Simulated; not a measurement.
Problem. Valence configurations of Ac II (all share [Rn]). All-electron calculation, Dirac Kohn-Sham, PBEsol, spin-unpolarised, spherical densities, finite nucleus; open shells are shared between the two j in proportion to 2j + 1; Fermi nuclear charge, rms radius 5.6697 fm. Program: a radial shooting solver on a logarithmic mesh with Libxc functionals. Order these by energy: 6d1 7s0.5 7p0.5; 7s1.5 7p0.5; 5f2; 7s1 7p1; 5f1 6d1; 5f0.5 7s1.5; 7s2; 6d1 7s1; 7p2; 6d2.

Solution. From the lowest, in eV above it: 7s2 0.000; 6d1 7s1 1.148; 5f0.5 7s1.5 1.589; 7s1.5 7p0.5 1.846; 6d2 2.450; 6d1 7s0.5 7p0.5 2.903; 7s1 7p1 3.700; 5f1 6d1 5.194; 7p2 7.437; 5f2 8.530. NIST lists [Rn] 7s2 as the ground configuration; this level of theory agrees among the configurations tried. The energies are those of spherical spin-averaged densities, not of single terms.

Time and hardware: 10 timed runs behind this took 0.19 to 0.33 s of wall time each (median 0.22 s), on one thread (processor not recorded).
